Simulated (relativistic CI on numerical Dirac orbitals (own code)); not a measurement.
Radial Dirac CI calculation of Md L.

Command:

```sh
python run_levels.py task.json out
```

Input:

```
atom Md  Z=101  charge=49  electrons=52
nucleus A=258  rms_radius_fm=5.8921
hamiltonian dirac-coulomb  breit=on  qed=on  c_scale=1
orbitals kli  potential=per-configuration
slater_scale 1
correlation none
mixing on
grid step=0.0125 r_max=3
scf mixing=2.5 start=green max_iterations=92 tolerance=2e-08 node_fill=0.05
configurations
  [Kr] 4d10 4f6
end
```

Output:

```
SCF 1: [Kr] 4d10 4f6
 iter      energy (Ha)   residual   last orbital (Ha)
    1    -33742.275539   9.27e+00   -175.92005
    2    -29787.937903   3.07e+01    -40.59749
    3    -34225.041121   1.37e+00   -110.60614
    4    -34228.711098   9.50e-01   -105.22111
    5    -34232.799422   1.60e-01    -98.37076
    6    -34232.880843   4.78e-02    -96.41606
    7    -34232.894719   1.89e-02    -97.02362
    8    -34232.895024   2.82e-04    -96.84168
    9    -34232.895036   1.04e-04    -96.84340
   10    -34232.895042   2.58e-05    -96.84414
   11    -34232.895043   7.10e-08    -96.84439
   12    -34232.895043   1.27e-08    -96.84440
orbital energies (Ha): 3d5/2 -249.2133  4s -148.1523  4p1/2 -141.2201  4p3/2 -124.9290  4d3/2 -114.1955  4d5/2 -111.1481  4f5/2 -97.7792  4f7/2 -96.8444
configuration averages (Ha): Dirac-Coulomb, Breit, QED
  4f6                         -34232.895043   52.224046   38.055727
levels: no., configuration, term, J, E (cm-1), weight
   1 4f6                    3P   0                0.0  0.44
   2 4f6                    5D   1           150056.2  0.54
   3 4f6                    7F   2           217574.2  0.27
   4 4f6                    3H   6           221874.5  0.21
   5 4f6                    7F   3           246293.7  0.18
   6 4f6                    5G   4           266373.2  0.16
   7 4f6                    3H   5           270635.7  0.16
   8 4f6                    7F   0           327082.0  0.57
   9 4f6                    7F   2           343455.1  0.25
  10 4f6                    5G   6           364467.6  0.27
  11 4f6                    7F   3           371557.9  0.38
  12 4f6                    7F   1           387763.9  0.31
  13 4f6                    7F   4           391930.4  0.34
  14 4f6                    5L   7           392512.8  0.29
lowest total energy -34146.180237 Ha
end: converged
```

Against the reference input this run has: SCF mixing 2.5. The reference run ends at -34146.180237 Ha with Breit and QED terms. The iteration limit was 92 against 150. The change (SCF mixing 2.5) leaves the energy and the levels as they were.
